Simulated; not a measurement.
The numbers below are computed, except where a source is named.
No82+, 20 electrons, occupied as [Ar] 3d2 (the NIST ground configuration). Level of theory: scalar-relativistic Kohn-Sham, LDA (Slater exchange, VWN5 correlation), spin-polarised, spherical densities, finite nucleus; open shells are filled with parallel spins first (spin-orbit coupling, left out, can overturn this in heavy ions); Fermi nuclear charge, rms radius 5.9 fm (estimated from 0.836 A^(1/3) + 0.57 fm) (a radial shooting solver on a logarithmic mesh with Libxc functionals).

Radial electron density D(r) = 4 pi r^2 rho(r):

| r (bohr) | D(r) (e/bohr) | spin D(r) |
|---|---|---|
| 0.0007532 | 27.58 | -0.000592 |
| 0.0008425 | 31.52 | -0.000674 |
| 0.0009349 | 35.60 | -0.000758 |
| 0.001037 | 40.11 | -0.000849 |
| 0.00116 | 45.48 | -0.000957 |
| 0.001287 | 50.95 | -0.00106 |
| 0.001429 | 56.91 | -0.00118 |
| 0.001598 | 63.86 | -0.00131 |
| 0.001773 | 70.79 | -0.00144 |
| 0.001983 | 78.73 | -0.00158 |
| 0.0022 | 86.49 | -0.00172 |
| 0.002442 | 94.53 | -0.00185 |
| 0.002731 | 103.4 | -0.00199 |
| 0.00303 | 111.6 | -0.00211 |
| 0.003362 | 119.7 | -0.00221 |
| 0.003761 | 128.0 | -0.00230 |
| 0.004173 | 135.0 | -0.00234 |
| 0.00463 | 141.2 | -0.00233 |
| 0.005179 | 146.5 | -0.00224 |
| 0.005747 | 150.1 | -0.00203 |
| 0.006377 | 152.0 | -0.00165 |
| 0.007132 | 152.3 | -0.000902 |
| 0.007914 | 150.8 | 0.000296 |
| 0.008781 | 147.8 | 0.00232 |
| 0.009822 | 143.4 | 0.00605 |
| 0.0109 | 138.8 | 0.0120 |
| 0.01209 | 134.4 | 0.0218 |
| 0.01353 | 131.0 | 0.0397 |
| 0.01501 | 130.0 | 0.0673 |
| 0.01679 | 132.1 | 0.116 |
| 0.01863 | 137.5 | 0.189 |
| 0.02067 | 146.2 | 0.304 |
| 0.02312 | 158.4 | 0.497 |
| 0.02565 | 170.7 | 0.770 |
| 0.02846 | 182.0 | 1.17 |
| 0.03184 | 190.2 | 1.80 |
| 0.03533 | 191.8 | 2.62 |
| 0.0392 | 186.1 | 3.73 |
| 0.04384 | 171.8 | 5.30 |
| 0.04865 | 152.7 | 7.12 |
| 0.05398 | 131.2 | 9.28 |
| 0.06038 | 110.0 | 11.9 |
| 0.067 | 96.16 | 14.4 |
| 0.07434 | 90.06 | 16.6 |
| 0.08315 | 91.65 | 18.5 |
| 0.09226 | 97.40 | 19.3 |
| 0.1024 | 102.5 | 19.1 |
| 0.1145 | 102.2 | 17.5 |
| 0.1271 | 93.88 | 15.0 |
| 0.1421 | 77.11 | 11.6 |
| 0.1577 | 57.55 | 8.37 |
| 0.175 | 38.28 | 5.46 |
| 0.1957 | 21.45 | 3.06 |
| 0.2172 | 10.88 | 1.57 |
| 0.241 | 4.755 | 0.706 |
| 0.2695 | 1.627 | 0.252 |
| 0.2991 | 0.4991 | 0.0816 |
| 0.3318 | 0.1259 | 0.0219 |
| 0.3712 | 0.02241 | 0.00424 |
| 0.4118 | 0.003521 | 0.000726 |

D(r) has 3 maxima, at r = 0.00685, 0.0345, 0.108 bohr, and minima at 0.0149, 0.0768 bohr, inside which lie 1.84, 10.65 electrons.

The run behind this took 0.12 s (wall time) on one thread (processor not recorded).
